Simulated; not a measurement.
The protactinium ion Pa5+, 86 electrons, occupied as [Rn] (the NIST ground configuration).

Method: scalar-relativistic Kohn-Sham, PBE, spin-polarised, spherical densities, finite nucleus; Fermi nuclear charge, rms radius 5.6995 fm; computed with a radial shooting solver on a logarithmic mesh with Libxc functionals.

Energy parts (Ry):
total: -54372.8854
kinetic: 63583.1949
electron-nucleus: -136968.1377
Hartree: 19933.2106
exchange-correlation: -921.1531

Orbitals (lengths in bohr, moments of r in powers of bohr; <r^-3> diverges for s and p1/2; r(max) is where P^2 peaks):
| orbital | occ. | eigenvalue (Ry) | r(max) | <r> | <r^-3> | <r^4> |
|---|---|---|---|---|---|---|
| 1s | 2 | -8301.216 | 0.008291 | 0.01388 | - | 2.077e-07 |
| 2s | 2 | -1549.169 | 0.04913 | 0.05827 | - | 0.00002860 |
| 2p | 6 | -1293.387 | 0.04184 | 0.05413 | 45340 | 0.00002574 |
| 3s | 2 | -392.7658 | 0.1390 | 0.1503 | - | 0.001010 |
| 3p | 6 | -321.5122 | 0.1414 | 0.1543 | 10950 | 0.001194 |
| 3d | 10 | -258.4234 | 0.1156 | 0.1403 | 1229 | 0.0009209 |
| 4s | 2 | -102.4033 | 0.3097 | 0.3260 | - | 0.02055 |
| 4p | 6 | -79.09888 | 0.3304 | 0.3506 | 2861 | 0.02839 |
| 4d | 10 | -55.21712 | 0.3336 | 0.3642 | 292.0 | 0.03588 |
| 4f | 14 | -29.77961 | 0.2907 | 0.3620 | 64.79 | 0.04240 |
| 5s | 2 | -25.71436 | 0.6461 | 0.6812 | - | 0.3761 |
| 5p | 6 | -18.53856 | 0.7170 | 0.7653 | 669.3 | 0.6146 |
| 5d | 10 | -10.85175 | 0.8119 | 0.8973 | 55.85 | 1.248 |
| 6s | 2 | -7.04221 | 1.359 | 1.452 | - | 7.657 |
| 6p | 6 | -5.14523 | 1.587 | 1.713 | 130.9 | 15.00 |

The highest occupied level is 6p at -70.004 eV. The electron density at the nucleus is 6.298e+06 e/bohr^3 (large components only).

Run time: the run behind this took 0.22 s on one thread (processor not recorded).
